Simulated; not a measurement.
Species: AlH, net charge 0, singlet state. 
Coordinates optimised at B3LYP-D3(BJ)/def2-TZVP:
```
Al
H 1 1.6619
```

Basis-set convergence of Hartree-Fock and MP2 correlation energies (hartree) with the program. Correlated levels leave the core frozen; radicals and triplets are spin-unrestricted; no spin-orbit term is included. Non-relativistic.

| basis | functions | E(HF) | E(corr, MP2) |
|---|---|---|---|
| cc-pV(D+d)Z | 28 | -242.45555 | -0.05209 |
| cc-pV(T+d)Z | 53 | -242.46237 | -0.06206 |
| cc-pV(Q+d)Z | 94 | -242.46405 | -0.06589 |
| cc-pV(5+d)Z | 155 | -242.46447 | -0.06761 |

Q: Extrapolate the correlation energy of the two largest sets (X = 4 and 5) as X^-3.

A: E(corr) = (125·(-0.06761) - 64·(-0.06589))/61 = -0.0694 Eh, an estimate of the basis-set limit. The largest set recovers 97.4 % of it.
